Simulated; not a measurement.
Stepwise reaction of `C[N](C)[In]([F])[N](C)C` with water, as a gas-phase model of exchange steps in deposition or etching. ΔE in kJ/mol.

Calculated with an electronic-structure code (gas phase, PBE0-D4/def2-TZVP geometries, no zero-point term in ΔE). CBS: MP2 limit from def2 TZ/QZ plus the TZ coupled-cluster correction, frozen cores. This one scheme is used for every species. DFT in def2-TZVPP. B3LYP here is the variant with VWN-RPA as its local correlation; programs differ in this. def2 core potentials past Kr. For In outer-core shells are correlated without core-valence functions, which leaves a few kJ/mol of doubt a bond. One conformer a species, not always the lowest.

```
step                                                          reaction  PBE-D4  B3LYP-D4  ωB97M-V  CCSD(T)/CBS
   1  `C[N](C)[In]([F])[N](C)C` + H₂O → `C[N](C)[In]([OH])[F]` + `CNC`   -24.1     -24.5    -25.9        -16.3
   2        `C[N](C)[In]([OH])[F]` + H₂O → `[OH][In]([OH])[F]` + `CNC`   -16.6     -16.1    -16.7         -7.5
```

(1) By hand: ΔE of the 2 steps together at CCSD(T)/CBS.

## Answers

(1) (-16.3) + (-7.5) = -23.8 kJ/mol, or -11.9 kJ/mol a step.

In ΔE each step is higher than the one before. All are downhill at CCSD(T)/CBS. PBE-D4 differs from CCSD(T)/CBS by -9.1 to -7.8 kJ/mol a step. Only this route is followed, and other bonds may react first. Isolated molecules leave out the surface, adducts and barriers. Largest T1 diagnostic: 0.017.

Wall times of runs on species here (3 to 20 atoms): PBE-D4/def2-TZVPP single point (5 runs), 0.25 to 4.3 s each on 2 to 4 threads, plus one NVIDIA H100 GPU for 2 of the runs; PBE0-D4/def2-TZVP vibrational analysis (3 runs), 0.8 to 67 s each on 2 threads. The processor was AMD EPYC 7R13 (where recorded). Some hosts and some GPUs were shared, and the program was a development build.
